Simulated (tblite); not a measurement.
C6H10S (charge -1 and doublet state).
SMILES with atom numbers: `[CH2:1]=[CH:2][C@H:3]([CH3:4])[C:5]([CH3:6])[S-:7]` (hydrogens: H8, H9 on C1; H10 on C2; H11 on C3; H12, H13, H14 on C4; H15, H16, H17 on C6)

Computed geometry: GFN2-xTB, gas phase. This method treats the open shell by occupation alone, without spin polarisation.

Q: What internal coordinates does the optimisation give?

A: 
```json
{"bond": "C1=C2", "length (bohr)": "2.536", "order": "double"}
{"bond": "C2–C3", "length (bohr)": "2.819", "order": "single"}
{"bond": "C3–C4", "length (bohr)": "2.882", "order": "single"}
{"bond": "C3–C5", "length (bohr)": "2.844", "order": "single"}
{"bond": "C5–C6", "length (bohr)": "2.827", "order": "single"}
{"bond": "C5–S7", "length (bohr)": "3.197", "order": "single"}
{"bond": "C1–H8", "length (bohr)": "2.041", "order": "single"}
{"bond": "C1–H9", "length (bohr)": "2.041", "order": "single"}
{"bond": "C2–H10", "length (bohr)": "2.046", "order": "single"}
{"bond": "C3–H11", "length (bohr)": "2.081", "order": "single"}
{"bond": "C4–H12, C4–H13, C4–H14", "length (bohr)": "2.059", "order": "single"}
{"bond": "C6–H15, C6–H16", "length (bohr)": "2.078", "order": "single"}
{"bond": "C6–H17", "length (bohr)": "2.058", "order": "single"}
```

Bonds in one row agree within 0.02 bohr and their mean is given. Orders are formal, as drawn. A selection of angles:
```json
{"angle": "C2–C1–H8", "degrees": "121.6"}
{"angle": "C2–C1–H9", "degrees": "122.3"}
{"angle": "H8–C1–H9", "degrees": "116.1"}
{"angle": "C1–C2–C3", "degrees": "124.6"}
{"angle": "C1–C2–H10", "degrees": "119.8"}
{"angle": "C3–C2–H10", "degrees": "114.8"}
{"angle": "C2–C3–C4", "degrees": "113.0"}
{"angle": "C2–C3–C5", "degrees": "100.7"}
{"angle": "C2–C3–H11", "degrees": "109.9"}
{"angle": "C4–C3–C5", "degrees": "113.4"}
{"angle": "C4–C3–H11", "degrees": "110.0"}
{"angle": "C5–C3–H11", "degrees": "109.4"}
{"angle": "C3–C4–H12", "degrees": "110.3"}
{"angle": "C3–C4–H13", "degrees": "110.8"}
{"angle": "H12–C4–H13", "degrees": "109.1"}
{"angle": "H12–C4–H14", "degrees": "108.1"}
{"angle": "C3–C5–C6", "degrees": "116.4"}
{"angle": "C3–C5–S7", "degrees": "122.4"}
{"angle": "C6–C5–S7", "degrees": "120.0"}
{"angle": "C5–C6–H15", "degrees": "111.4"}
{"angle": "C5–C6–H17", "degrees": "110.2"}
{"angle": "H15–C6–H16", "degrees": "106.9"}
{"angle": "H16–C6–H17", "degrees": "108.6"}
```

Dihedral angles: C1–C2–C3–C4 -142° (anticlinal); C2–C3–C5–C6 -80° (synclinal).

C1 (carbon bonded to C and 2 H) is planar (angles 122.3°, 121.6° and 116.1°, sum 360.0°, 0.01 Å off the plane of its three neighbours). Of the pairs four or more bonds apart, S7···H14 is among the closest relative to their van der Waals radii: 2.67 Å, 89 % of the sum of Bondi's values. C2 (carbon bonded to 2 C and H) is almost planar (angles 124.6°, 119.8° and 114.8°, sum 359.2°, 0.06 Å off the plane of its three neighbours). The 5 C–C bonds span 1.342 Å (C1=C2, drawn double) to 1.525 Å (C3–C4, drawn single), a spread of 0.183 Å. C5 (carbon bonded to 2 C and S) is almost planar (angles 122.4°, 120.0° and 116.4°, sum 358.8°, 0.10 Å off the plane of its three neighbours).

Point group: C1 (no symmetry element, even within 0.4 Å). Its GFN2-xTB frequencies are all real (lowest 73 cm⁻¹). Whether the extra electron is bound in the gas phase wasn't checked; a finite basis holds it in any case. 3 starts were optimised and ended at 0.00, 0.88 and 3.18 kcal/mol (GFN2-xTB); the lowest of these is shown.

Time: 0.76 s wall. Hardware: Arm Neoverse V2, one thread, on a shared host. That covers the optimisation of the geometry.

One conformer stands for the species.
